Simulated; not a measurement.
**Two structures, one formula**

Two relaxed structures of C2H6B2, singlet (PBE0-D4/def2-TZVP; forces vanish, vibrations not checked).

A:

```
atom    x (Å)    y (Å)    z (Å)
  B1  -1.3141   0.7313  -0.8670
  C2  -0.2293  -0.3545  -0.6959
  B3   1.4376  -1.6129   0.7259
  C4   0.5809  -0.3736   0.3867
  H5  -2.2858   0.5430  -1.5385
  H6  -1.1886   1.7714  -0.2877
  H7   1.8041  -1.8320   1.8433
  H8  -0.1614  -1.2006  -1.3810
  H9   0.5154   0.4742   1.0701
 H10   1.7123  -2.3837  -0.1479
```

B:

```json
{"atom": "B1", "x (Å)": "-1.1644", "y (Å)": "0.5861", "z (Å)": "-0.8195"}
{"atom": "C2", "x (Å)": "0.0092", "y (Å)": "0.0113", "z (Å)": "0.0099"}
{"atom": "B3", "x (Å)": "0.5092", "y (Å)": "-1.4518", "z (Å)": "-0.0617"}
{"atom": "C4", "x (Å)": "0.6425", "y (Å)": "0.8485", "z (Å)": "0.8627"}
{"atom": "H5", "x (Å)": "-1.7779", "y (Å)": "-0.0954", "z (Å)": "-1.5883"}
{"atom": "H6", "x (Å)": "-1.4693", "y (Å)": "1.7399", "z (Å)": "-0.6921"}
{"atom": "H7", "x (Å)": "1.4348", "y (Å)": "-1.7945", "z (Å)": "0.6212"}
{"atom": "H8", "x (Å)": "-0.0075", "y (Å)": "-2.2533", "z (Å)": "-0.7845"}
{"atom": "H9", "x (Å)": "1.4759", "y (Å)": "0.5179", "z (Å)": "1.4812"}
{"atom": "H10", "x (Å)": "0.3475", "y (Å)": "1.8913", "z (Å)": "0.9709"}
```

Basis: def2-TZVPP; cores frozen in the correlated methods. B3LYP uses VWN-RPA correlation.

**Question.** Which structure is lower at CCSD(T), and by how much? (To be estimated.)

**Answer.** The calculation gives: B, by 0.035 eV (electronic energy, against the other); a gap this small isn't resolved in one triple-zeta basis. By their contacts, A is C₂H₆B₂ ([BH2][CH][CH][BH2]) and B is C₂H₆B₂ ([BH2][C]([BH2])[CH2]).

**Question.** Do the other methods give the same order? (Judge from chemistry; the calculation decides.)

**Answer.** By the calculation: Not all: PBE-D4, r2SCAN-D4 give the other order.

| method | E(B) − E(A) (eV) |
| --- | --- |
| PBE-D4 | 0.007 |
| r2SCAN-D4 | 0.001 |
| PBE0-D4 | -0.020 |
| B3LYP-D4 | -0.011 |
| wB97M-V | -0.042 |
| HF | -0.054 |
| MP2 | -0.049 |
| CCSD | -0.035 |
| CCSD(T) | -0.035 |

The T1 diagnostic stays at or below 0.011. The restricted Hartree–Fock reference is unstable towards an unrestricted one at one or more of these structures.

Labels in which every atom is bracketed show which atoms are joined, not bond orders.

For scale, one of the runs: CCSD(T)/def2-TZVPP, 208 basis functions, launched by `dft run in.yaml --threads 2 --pin off --events-out ev --progress --plain --max-ram 4352MiB`. Hardware: 2 CPU threads of an Arm Neoverse V1, shared host. Wall time 69 s; peak host memory 2.9 GiB.
